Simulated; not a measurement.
The numbers below are computed, except where a source is named.
Fm IV, 97 electrons, occupied as [Rn] 5f7 7s2 7p2 (not the ground configuration). Level of theory: scalar-relativistic Kohn-Sham, PBEsol, spin-unpolarised, spherical densities, point nucleus (a radial shooting solver on a logarithmic mesh with Libxc functionals). Some entries of the table are withheld. Estimate them.

orbital  occ.  eigenvalue (hartree)  <r> (bohr)
1s          2             -5255.811     0.01196
2s          2             -1017.634         (1)
2p          6             -816.2541     0.04812
3s          2             -265.5127      0.1299
3p          6             -210.7488      0.1364
3d         10                   (2)      0.1247
4s          2                   (3)      0.2790
4p          6             -54.89185      0.3048
4d         10             -39.26528      0.3149
4f         14             -23.46641      0.3045
5s          2             -18.66889      0.5645
5p          6             -12.92830      0.6396
5d         10                   (4)         (5)
6s          2              -4.32375       1.178
6p          6              -2.78756       1.417
5f          7              -2.47245      0.9500
7s          2              -1.25163         (6)
7p          2              -0.87868       3.122

Answer. 
(1) 2s <r> (bohr): 0.05022
(2) 3d eigenvalue (hartree): -169.7226
(3) 4s eigenvalue (hartree): -72.69268
(4) 5d eigenvalue (hartree): -7.51819
(5) 5d <r> (bohr): 0.7318
(6) 7s <r> (bohr): 2.544

The run behind this took 0.17 s on one thread (processor not recorded).
